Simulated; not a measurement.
The numbers below are computed, except where a source is named.
Lv V, configuration [Rn] 5f14 6d(3/2: 3, 5/2: 6) 7s2 7p(1/2: 1, 3/2: 0) (not the ground configuration). Code: a radial shooting solver on a logarithmic mesh with Libxc functionals. Model: Dirac Kohn-Sham, PBE, spin-unpolarised, spherical densities, finite nucleus; Fermi nuclear charge, rms radius 6.12 fm (estimated from 0.836 A^(1/3) + 0.57 fm).

Unscreened Slater integrals over Kohn-Sham orbitals (eV). Large and small components are both included. Empty in this configuration: 7p3/2.

integral,value
"F0(7p1/2,7p1/2)",11.965
"F0(7p1/2,7s1/2)",12.574
"G1(7p1/2,7s1/2)",8.6652
"F0(7p1/2,6d5/2)",13.685
"G3(7p1/2,6d5/2)",3.3303
"F0(7p1/2,6d3/2)",13.860
"G1(7p1/2,6d3/2)",3.8010
"F0(7p1/2,7p3/2)",10.563
"G2(7p1/2,7p3/2)",4.8108
"F0(7s1/2,7s1/2)",13.330
"F0(7s1/2,6d5/2)",14.797
"G2(7s1/2,6d5/2)",5.2022
"F0(7s1/2,6d3/2)",15.030
"G2(7s1/2,6d3/2)",4.5638
"F0(7s1/2,7p3/2)",10.914
"G1(7s1/2,7p3/2)",4.9673
"F0(6d5/2,6d5/2)",17.535
"F2(6d5/2,6d5/2)",9.5133
"F4(6d5/2,6d5/2)",6.4826
"F0(6d5/2,6d3/2)",18.012
"F2(6d5/2,6d3/2)",9.7359
"G2(6d5/2,6d3/2)",9.6722
"G4(6d5/2,6d3/2)",6.5980
"F0(6d5/2,7p3/2)",11.529
"F2(6d5/2,7p3/2)",4.3108
"G1(6d5/2,7p3/2)",1.6117
"G3(6d5/2,7p3/2)",1.4348
"F0(6d3/2,6d3/2)",18.544
"F2(6d3/2,6d3/2)",10.053
"F0(6d3/2,7p3/2)",11.631
"F2(6d3/2,7p3/2)",4.1009
"G1(6d3/2,7p3/2)",1.2891
"G3(6d3/2,7p3/2)",1.2181
"F0(7p3/2,7p3/2)",9.6794
"F2(7p3/2,7p3/2)",5.4039

Timing: the run behind this took 0.29 s (wall time) on one thread (processor not recorded).
